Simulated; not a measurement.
Values are calculated unless marked as measured or tabulated.
Species: neutral neodymium. Configuration: [Xe] 4f4 6s2 (the NIST ground configuration). Level of theory: Dirac Kohn-Sham, PBEsol, spin-unpolarised, spherical densities, point nucleus; open shells are shared between the two j in proportion to 2j + 1 (a radial shooting solver on a logarithmic mesh with Libxc functionals).

Normalised radial functions P(r) = r R(r) (large component), r in bohr:

| r | 6s1/2 |
|---|---|
| 0.00391 | 0.0305 |
| 0.005342 | 0.0365 |
| 0.007298 | 0.0417 |
| 0.00997 | 0.0447 |
| 0.01351 | 0.0429 |
| 0.01846 | 0.0331 |
| 0.02522 | 0.0127 |
| 0.03418 | -0.0173 |
| 0.04669 | -0.0514 |
| 0.06379 | -0.0714 |
| 0.08645 | -0.0552 |
| 0.1181 | 0.0076 |
| 0.1613 | 0.0839 |
| 0.2204 | 0.0969 |
| 0.2987 | 0.0020 |
| 0.4081 | -0.1291 |
| 0.5575 | -0.1256 |
| 0.7556 | 0.0528 |
| 1.032 | 0.2320 |
| 1.41 | 0.1886 |
| 1.911 | -0.0775 |
| 2.611 | -0.3850 |
| 3.567 | -0.5354 |
| 4.873 | -0.4716 |
| 6.605 | -0.2746 |
| 9.023 | -0.1000 |
| 12.33 | -0.0211 |

6s1/2: eigenvalue -3.521 eV, 5 radial nodes at r = 0.0290, 0.115, 0.300, 0.702, 1.77 bohr, <r> = 4.42 bohr, 90 % of the charge inside 6.49 bohr.

Cost: the calculation behind this took 0.26 s on one thread (processor not recorded).
